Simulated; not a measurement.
All-electron atom: Lu2+ in [Xe] 4f14 6s1. All-electron calculation, Dirac Kohn-Sham, BP86, spin-unpolarised, spherical densities, finite nucleus; Fermi nuclear charge, rms radius 5.37 fm. Program: a radial shooting solver on a logarithmic mesh with Libxc functionals.

Unscreened Slater integrals over Kohn-Sham orbitals (hartree). Large and small components are both included. Empty in this configuration: 5d3/2.

integral,value
"F0(6s1/2,6s1/2)",0.29518
"F0(6s1/2,4f7/2)",0.38409
"G3(6s1/2,4f7/2)",0.014825
"F0(6s1/2,4f5/2)",0.38457
"G3(6s1/2,4f5/2)",0.014375
"F0(6s1/2,5p3/2)",0.36185
"G1(6s1/2,5p3/2)",0.034291
"F0(6s1/2,5d3/2)",0.33436
"G2(6s1/2,5d3/2)",0.10552
"F0(4f7/2,4f7/2)",1.2917
"F2(4f7/2,4f7/2)",0.60402
"F4(4f7/2,4f7/2)",0.37709
"F6(4f7/2,4f7/2)",0.27077
"F0(4f7/2,4f5/2)",1.3040
"F2(4f7/2,4f5/2)",0.61044
"F4(4f7/2,4f5/2)",0.38124
"G2(4f7/2,4f5/2)",0.60852
"G4(4f7/2,4f5/2)",0.38010
"G6(4f7/2,4f5/2)",0.27299
"F0(4f7/2,5p3/2)",0.77350
"F2(4f7/2,5p3/2)",0.25254
"G2(4f7/2,5p3/2)",0.12772
"G4(4f7/2,5p3/2)",0.098504
"F0(4f7/2,5d3/2)",0.54781
"F2(4f7/2,5d3/2)",0.12630
"G3(4f7/2,5d3/2)",0.048186
"G5(4f7/2,5d3/2)",0.036134
"F0(4f5/2,4f5/2)",1.3165
"F2(4f5/2,4f5/2)",0.61713
"F4(4f5/2,4f5/2)",0.38558
"F0(4f5/2,5p3/2)",0.77628
"F2(4f5/2,5p3/2)",0.24979
"G2(4f5/2,5p3/2)",0.12347
"G4(4f5/2,5p3/2)",0.095738
"F0(4f5/2,5d3/2)",0.54889
"F2(4f5/2,5d3/2)",0.12397
"G1(4f5/2,5d3/2)",0.058937
"G3(4f5/2,5d3/2)",0.046207
"F0(5p3/2,5p3/2)",0.63818
"F2(5p3/2,5p3/2)",0.34295
"F0(5p3/2,5d3/2)",0.49692
"F2(5p3/2,5d3/2)",0.23456
"G1(5p3/2,5d3/2)",0.27635
"G3(5p3/2,5d3/2)",0.16869
"F0(5d3/2,5d3/2)",0.42231
"F2(5d3/2,5d3/2)",0.21588

Timing: the run behind this took 0.22 s (wall time) on one thread (processor not recorded).
